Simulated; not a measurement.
Cartesian coordinates (Å):
```xyz
50

Si     0.5522    -1.6383    -0.5107
C     -0.5737    -2.7359     0.5626
C     -0.5453    -0.5453    -1.6263
C      1.6448    -0.5153     0.5613
Si    -1.6500    -3.8568    -0.5261
Si    -1.6435    -1.6435    -2.7181
Si    -1.6491    -1.6491     1.6952
Si    -1.6382     0.5522    -0.5107
Si     0.5560     0.5560    -2.7147
Si     0.5693     0.5693     1.7021
Si     2.7755     0.5710    -0.5149
C     -2.7350    -2.7350    -1.6091
C     -2.7359    -0.5737     0.5626
C     -0.5423    -0.5423     2.7623
C     -0.5153     1.6448     0.5613
C      1.6433     1.6433    -1.6053
Si    -3.8569    -1.6500    -0.5261
Si     0.5710     2.7755    -0.5149
C      1.6799     1.6798     2.7645
C      3.8514     1.6776     0.5876
Si     2.7904     2.7903     1.6994
C      1.6776     3.8514     0.5876
H      1.4202    -2.5151    -1.3826
H      0.0775    -3.3789     1.1976
H      2.2863    -1.1695     1.1961
H     -0.7849    -4.7388    -1.3925
H     -2.5130    -4.7517     0.3297
H     -0.7805    -2.5066    -3.6054
H     -2.5066    -0.7805    -3.6054
H     -2.5224    -2.5224     2.5657
H     -2.5151     1.4202    -1.3826
H      1.4143    -0.3104    -3.6040
H     -0.3104     1.4143    -3.6040
H      3.6468    -0.3010    -1.3885
H     -3.3724    -3.3723    -2.2622
H     -3.3789     0.0775     1.1976
H     -1.1755     0.0888     3.4240
H      0.0887    -1.1755     3.4240
H     -1.1694     2.2863     1.1961
H      2.2796     2.2795    -2.2618
H     -4.7388    -0.7848    -1.3925
H     -4.7517    -2.5129     0.3297
H     -0.3009     3.6468    -1.3885
H      1.0424     2.3056     3.4272
H      2.3056     1.0424     3.4272
H      4.5155     1.0395     1.2107
H      4.5127     2.3013    -0.0529
H      3.6645     3.6644     2.5687
H      1.0395     4.5155     1.2107
H      2.3013     4.5126    -0.0529
```
Charge 0, multiplicity 1.

Q: What is the computed HOMO–LUMO gap, LUMO, total energy, HOMO and dipole moment (unnamed code with PBE-D3(BJ)/def2-SVP)?

A: 
```json
{
 "HOMO–LUMO gap": "5.10 eV",
 "LUMO": "-0.98 eV",
 "total_energy": "-3617.3111 Ha",
 "HOMO": "-6.08 eV",
 "dipole_moment": "3.12 D"
}
```
